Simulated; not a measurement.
The same substitution along the group B, Al, Ga, In.

Computed with an electronic-structure code on PBE0-D4/def2-TZVP structures; ΔE is electronic, products minus reactants. CCSD(T)/CBS adds triple-zeta CCSD(T) − MP2 to the extrapolated MP2 energy (def2 sets, frozen cores). This one scheme is used for every species. Functionals use def2-TZVPP. def2 core potentials past Kr. For Ga, In outer-core shells are correlated without core-valence functions, which leaves a few kJ/mol of doubt a bond. Scalar relativity is left out up to krypton. One conformer a species, not always the lowest.

| reaction | B2PLYP (kJ/mol) | CCSD(T)/CBS(def2) (kJ/mol) |
| --- | --- | --- |
| `CCB(Cl)Cl` + `C#CS` → `C#CSC` + `CB(Cl)Cl` | -13 | -9 |
| `C[CH2][Al]([Cl])[Cl]` + `C#CS` → `C#CSC` + `[CH3][Al]([Cl])[Cl]` | -21 | -19 |
| `C[CH2][Ga]([Cl])[Cl]` + `C#CS` → `C#CSC` + `[CH3][Ga]([Cl])[Cl]` | -16 | -12 |
| `C[CH2][In]([Cl])[Cl]` + `C#CS` → `C#CSC` + `[CH3][In]([Cl])[Cl]` | -16 | -12 |

Largest T1 diagnostic: 0.013, for `C#CS`.

Wall-clock times of runs on species here: PBE0-D4/def2-TZVP vibrational analysis (10 runs), 43 s to 3.9 min each. They ran on 2 to 4 threads of various AMD EPYC, Arm Neoverse and Intel Xeon processors (where recorded), plus one NVIDIA H100 GPU for one of the runs. Some shared hosts and GPUs; development build.
